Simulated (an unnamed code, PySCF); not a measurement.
Molecule: C₃H₇F, charge 0, multiplicity 1. SMILES: CCCF
Structure (B3LYP-D3(BJ)/def2-TZVP (unnamed code) minimum search):
```
C
H 1 1.0935
H 1 1.0951 2 106.65
C 1 1.5122 2 108.61 3 -115.47
H 4 1.0922 1 111.64 2 58.60
H 4 1.0936 5 109.20 1 -123.78
F 4 1.4010 5 107.07 6 -115.46
C 1 1.5260 2 110.34 3 119.82
H 8 1.0902 1 110.82 2 62.56
H 8 1.0909 9 108.05 1 121.89
H 8 1.0927 9 107.88 10 116.36
```
Charge 0, spin multiplicity 1.

Property: atomisation energy (electronic, to ground-state atoms), in kcal/mol. Valence correlation only, unless marked. UHF or UKS for open shells. Spin-orbit coupling is left out. No relativistic terms. The coupled-cluster limit lacks core correlation, which all-electron functionals hold. CBS marks a two-point X^-3 extrapolation of the correlation energy; Hartree-Fock from the larger set. The bracket is a focal-point correction in the basis named.

```csv
level,program,atomisation energy (kcal/mol),minus last row
HF/STO-3G,unnamed code,931.1,-84.2
PBE-D3(BJ)/def2-TZVPD,unnamed code + dftd3,1033.0,17.7
revPBE-D3(BJ)/def2-TZVPD,unnamed code + dftd3,1007.0,-8.3
PBE0/6-31G*,unnamed code,1019.7,4.4
PBE0/def2-SVP,unnamed code,1024.7,9.4
PBE0-D3(BJ)/def2-TZVP,unnamed code + dftd3,1018.4,3.1
PBE0-D3(BJ)/def2-TZVPD,unnamed code + dftd3,1018.6,3.3
PBE0-D4/def2-TZVPD,unnamed code + dftd4,1018.3,3.0
BHLYP/def2-TZVPD,unnamed code,985.5,-29.8
TPSSh-D3(BJ)/def2-TZVPD,PySCF + dftd3,1021.3,6.0
r2SCANh/def2-TZVPD,unnamed code,1009.6,-5.7
HSE06-D4/def2-TZVPD,unnamed code + dftd4,1019.0,3.7
HSE06/def2-TZVPD,unnamed code,1016.3,1.0
LC-wPBE-D4/def2-TZVPD,unnamed code + dftd4,1017.7,2.4
B2PLYP-D4/def2-TZVPD,unnamed code + dftd4,1004.8,-10.5
MP2/STO-3G,unnamed code,1018.8,3.5
MP2/aug-cc-pVDZ,unnamed code,967.2,-48.1
MP2/cc-pVTZ,unnamed code,1003.3,-12.0
SCS-MP2/aug-cc-pVDZ,unnamed code,961.8,-53.5
CCSD(T)/6-31G,unnamed code,880.0,-135.3
"RI-MP2/CBS(aug-cc-pVTZ,aug-cc-pVQZ)+[CCSD(T)-MP2]/aug-cc-pVTZ",unnamed code,1015.3,0.0
```
